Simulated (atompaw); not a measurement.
O (Z = 8): PAW (atompaw) pseudisation with PBE, non-relativistic reference atom.

oxygen (O), PAW, made with atompaw 4.2.0.5 (PBE, non-relativistic). Core [He], reference 2s2 2p4. Waves: 2s (bound): rc 1.80 bohr; 2s channel at -1.15 Ry: rc 1.80 bohr; 2p (bound): rc 1.80 bohr; 2p channel at 0.2 Ry: rc 1.80 bohr. Local part: vpsmatchnc scheme with l = 2 at 1 Ry, radius 1.70 bohr. Core correction: smooth core density matched at 1.25 bohr. Augmentation charge: besselshape compensation charge, radius 1.60 bohr; PAW radius 1.80 bohr; waves and projectors: custom polynom vanderbiltortho.

Question: Estimate the cutoffs (Ry, on a coarse ladder) from which the occupation-weighted sum of valence levels, in a spherical-Bessel basis at the reference potential, stays within 10 and 1 mRy of its value at 400 Ry.

Answer: 21 Ry and 40 Ry.

Question: Does the potential have ghost states?

Answer: No extra level below or beside the all-electron valence levels (s, p, d, f tested).

Question: Is the overlap operator S = 1 + Σ q|β⟩⟨β| positive definite (Bessel basis up to 400 Ry)?

Answer: Yes: its lowest eigenvalue is 0.89 (s channel).

Question: Which valence shell sets the plane-wave cutoff?

Answer: 2p: its level needs 25 Ry to come within 1 mRy, against 15 Ry for 2s.

Time and hardware: the atompaw run behind this took 0.32 s of wall time on one thread (processor not recorded).
